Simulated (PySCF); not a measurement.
Computed properties of Al(Me)(OH)(PH2) (CH₆AlOP), SMILES [CH3][Al]([OH])[PH2]

CH₆AlOP, SMILES [CH3][Al]([OH])[PH2]. The structure is a stationary point at r2SCAN-D4/def2-SVP. Other conformers were not sampled. All values are computed for the isolated molecule unless a solvent is named; none is compared with measurement here.

**Structure.** All 24 harmonic modes at r2SCAN-D4/def2-SVP (PySCF) are real, so it is a minimum. With heavy atoms numbered as in [Al:1]([CH3:2])([OH:6])[PH2:8], the shortest bond between them is Al1–O6 at 1.709 Å and the longest Al1–P8 at 2.343 Å.

**Vibrations.** The strongest infrared lines (harmonic, unscaled, degenerate partners summed) lie at 693 cm⁻¹ (166 km/mol, H 57 %, C 23 %, Al 18 %), 377 cm⁻¹ (131 km/mol, H 90 %, O 10 %), 519 cm⁻¹ (118 km/mol, H 89 %, O 8 %). The softest mode is at 30 cm⁻¹ and the zero-point energy is 41.4 kcal/mol.

**Electronic structure.** CAM-B3LYP/def2-TZVP (PySCF) places the frontier levels at -8.30 and 0.54 eV, a gap of 8.84 eV, and gives a dipole moment of 0.63 D and a mean polarisability of 68.0 bohr³. PBE/def2-TZVP (PySCF) at the same geometry gives -5.94 and -1.17 eV, so its gap is 4.07 eV narrower. An orbital gap is neither the optical nor the fundamental gap.

**Excitations.** TDA-CAM-B3LYP/def2-SVPD (PySCF) has S1 at 5.62 eV (220 nm, f = 0.000, dark); the most intense of the 10 singlets computed lies at 5.74 eV (f = 0.12). T1 (TDA) is at 4.93 eV, 0.69 eV under S1. TDA-PBE/def2-SVPD (PySCF) puts S1 at 4.96 eV. No vertical singlet excitation falls in the visible range (under 3.1 eV).

**NMR.** GIAO shifts at PBE0/pcSseg-1 (PySCF) (non-relativistic, atoms alike by connectivity averaged): ¹³C at -7.0 ppm against TMS; ¹H from 0.1 to 3.2 ppm against TMS.
